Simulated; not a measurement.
The numbers below are computed, except where a source is named.
The cerium ion Ce3+, 55 electrons, occupied as [Xe] 4f1. Level of theory: Dirac Kohn-Sham, exchange-only B88, spin-unpolarised, spherical densities, point nucleus; open shells fill j = l - 1/2 first (a radial shooting solver on a logarithmic mesh with Libxc functionals).

Spin-orbit splittings of the eigenvalues, e(l+1/2) - e(l-1/2), with zeta = 2 splitting/(2l+1) and mean radii in bohr:

| shell | occ. | splitting (eV) | zeta (eV) | <r> j=l-1/2 | <r> j=l+1/2 |
|---|---|---|---|---|---|
| 2p | 6 | 446.8 | 297.9 | 0.08794 | 0.09414 |
| 3p | 6 | 87.79 | 58.52 | 0.2681 | 0.2803 |
| 3d | 10 | 18.85 | 7.542 | 0.2513 | 0.2552 |
| 4p | 6 | 18.88 | 12.59 | 0.6561 | 0.6834 |
| 4d | 10 | 3.307 | 1.323 | 0.7388 | 0.7485 |
| 4f | 1 | 0.3406 | 0.09732 | 1.061 | 1.071 |
| 5p | 6 | 2.879 | 1.919 | 1.672 | 1.745 |
| 5d | 0 | 0.3066 | 0.1226 | 2.360 | 2.389 |

Time and hardware: the calculation behind this took 0.21 s of wall time on one thread (processor not recorded).
